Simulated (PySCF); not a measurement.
Members of one series of related molecules.

All values: PBE0/pcSseg-1 (PySCF) at GFN2-xTB geometries, gas phase, one conformer each.

**Question.** Rank by HOMO energy, lowest first.
A. `CC(=O)C#CC(F)=C(F)F`
B. `CC(=O)C#CC(Cl)Cl`
C. `CC(=O)C#CCC#N`
D. `CC(=O)C#Cc1cccs1`

**Answer.** B (-8.16 eV), C (-8.04 eV), A (-7.69 eV), D (-7.01 eV).

All values together:

```
             SMILES   formula  μ (D)  HOMO (eV)  LUMO (eV)  lowest IAO charge (e)  highest IAO charge (e)  lowest Hirshfeld charge (e)  highest Hirshfeld charge (e)
CC(=O)C#CC(F)=C(F)F   C6H3F3O   2.08      -7.69      -2.38             -0.474 (C)              +0.556 (C)                   -0.220 (O)                    +0.182 (C)
   CC(=O)C#CC(Cl)Cl  C5H4Cl2O   1.41      -8.16      -2.32             -0.474 (C)              +0.382 (C)                   -0.214 (O)                    +0.176 (C)
      CC(=O)C#CCC#N    C6H5NO   1.13      -8.04      -1.89             -0.473 (C)              +0.380 (C)                   -0.220 (O)                    +0.173 (C)
   CC(=O)C#Cc1cccs1    C8H6OS   4.20      -7.01      -2.21             -0.472 (C)              +0.372 (C)                   -0.234 (O)                    +0.162 (C)
```

Time and hardware: 4 timed runs behind this (PBE0/pcSseg-1 NMR shielding; inputs of 12 to 16 atoms) took 12 to 36 s of wall time each, on one thread of AMD EPYC 9R45 or Arm Neoverse V1 (where recorded). Some hosts were shared with other jobs, which can slow a run.
